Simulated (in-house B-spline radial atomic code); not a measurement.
A run on Ru⁻ that did not converge. Method: scalar-relativistic (X2C) wB97X, spin-polarised, spherical fractional occupations, Fermi nucleus of rms radius 4.4809 fm; computed with an all-electron radial atomic-structure program (B-spline basis).

Command:
```bash
python run_scf.py task.json out
```
Settings (nuclear radius in fm, mass in u):
```
Z                44
configuration    [Kr] 4d7 5s2
hamiltonian      x2c
method           wb97x
spin_polarised   True
nucleus          fermi
rms_radius       4.4809
atomic_mass      101.90434
speed_of_light   137.035999084
```

First and last ten iterations of the last attempt (damped for 15 steps, keeping 80 % of the old Fock matrix, then DIIS):
```
 iter        energy (Eh)    residual
    1       -4523.757736    4.51e-01
    2       -4524.954945    3.24e-01
    3       -4527.572416    2.18e-01
    4       -4528.957602    1.45e-01
    5       -4529.668415    9.87e-02
    6       -4530.020394    6.64e-02
    7       -4530.188467    5.06e-02
    8       -4530.266643    3.74e-02
    9       -4530.303172    2.71e-02
   10       -4529.850730    5.33e-02
  111       -4530.360249    1.24e-03
  112       -4530.360143    6.79e-04
  113       -4530.353995    4.29e-03
  114       -4530.359815    1.06e-03
  115       -4530.359934    7.66e-04
  116       -4530.360030    6.91e-04
  117       -4530.358353    2.41e-03
  118       -4530.360451    1.46e-03
  119       -4530.359590    1.46e-03
  120       -4530.360525    5.46e-04
 not converged after 120 iterations
```

The smallest residual met was 4.3e-04; the threshold is about 4e-07. No energy from this run should be used.Radii and densities under X2C are those of the two-component orbitals, without the picture-change correction, which makes inner s shells of heavy atoms about 5 % too small.

The run behind this lasted 16 s of wall time on one thread (processor not recorded).
